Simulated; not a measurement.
Program: an electronic-structure code.

Input:

```yaml
crystal:
  lattice:
    - [5.96, 0.0, 0.0]
    - [-4.47, 7.742267, 0.0]
    - [0.0, 0.0, 5.62028]
  atoms:
    - { symbol: Cd, position: [-0.03525527, 0.05447384, 0.09839176] }
    - { symbol: Cd, position: [0.20720664, 0.2256984, 0.54635094] }
    - { symbol: Cd, position: [-0.17091264, 0.29512902, -0.1944013] }
    - { symbol: Cd, position: [0.3000619, 0.59324803, 0.69588719] }
    - { symbol: Cd, position: [-0.07941444, 0.66444197, -0.0468533] }
    - { symbol: Cd, position: [0.16403448, 0.83280249, 0.40257033] }
    - { symbol: Cd, position: [0.36611668, -0.01721266, -0.12561074] }
    - { symbol: Cd, position: [0.61344974, 0.15613012, 0.33456173] }
    - { symbol: Cd, position: [0.42801631, 0.3678773, 0.02280263] }
    - { symbol: Cd, position: [0.70111055, 0.51980361, 0.4775147] }
    - { symbol: Cd, position: [0.51461453, 0.73173062, 0.1666942] }
    - { symbol: Cd, position: [0.76290588, 0.90639506, 0.62520732] }
    - { symbol: Li, position: [1.06400274, 0.44439119, 0.24957865] }
basis:
  ecutwfc: 420.0
kpoints:
  mp_grid: { grid: [3, 2, 3] }
hamiltonian:
  xc: pbesol
scf:
  occupations: { method: gaussian, width: 0.1 }
  lower_state_search: "off"
  max_iter: 60
neb:
  images: 3
  f_tol: 0.05
  initial_path: linear
  max_iterations: 8
  optimiser: bfgs
  spring: { min: 2.0, max: 10.0 }
  final_atoms:
    - { symbol: Cd, position: [-0.03587331, 0.05585027, -0.09860864] }
    - { symbol: Cd, position: [0.20735738, 0.22505829, 0.45301732] }
    - { symbol: Cd, position: [-0.17105522, 0.29504644, 0.19537369] }
    - { symbol: Cd, position: [0.29954099, 0.59250897, 0.30482742] }
    - { symbol: Cd, position: [-0.07816176, 0.66368535, 0.0456688] }
    - { symbol: Cd, position: [0.16421296, 0.83328804, 0.59640903] }
    - { symbol: Cd, position: [0.36481554, -0.01655968, 0.12432753] }
    - { symbol: Cd, position: [0.61200384, 0.15578794, 0.66467634] }
    - { symbol: Cd, position: [0.42814504, 0.36797641, -0.02334091] }
    - { symbol: Cd, position: [0.70066169, 0.52055344, 0.52098312] }
    - { symbol: Cd, position: [0.51534896, 0.73253383, -0.16570645] }
    - { symbol: Cd, position: [0.76254356, 0.90637872, 0.37390313] }
    - { symbol: Li, position: [1.06388148, 0.44402184, -0.24975651] }
  order_check: true
```

Run as:

```bash
$ dft run input.yaml --threads 4 --pin off --max-ram 10240MiB --backend cpu --events-out ev --progress --plain --runs-dir out
```

Question: What happens when this is run?

Answer: The input was rejected before any iteration.

```
Error: YAML parse error: error: line 35 column 14: unknown variant `bfgs`, expected one of quadratic_models, fire, lbfgs
  --> <input>:35:14
   |
33 |   initial_path: linear
34 |   max_iterations: 8
35 |   optimiser: bfgs
   |              ^ unknown variant `bfgs`, expected one of quadratic_models, fire, lbfgs
36 |   spring: { min: 2.0, max: 10.0 }
37 |   final_atoms:
```

Time and hardware: the PBEsol path search behind this (13 atoms in its input) lasted 0.02 s of wall time on 4 threads of Intel Xeon 6975P-C (Granite Rapids). The host was shared with other jobs. The program was a development build.
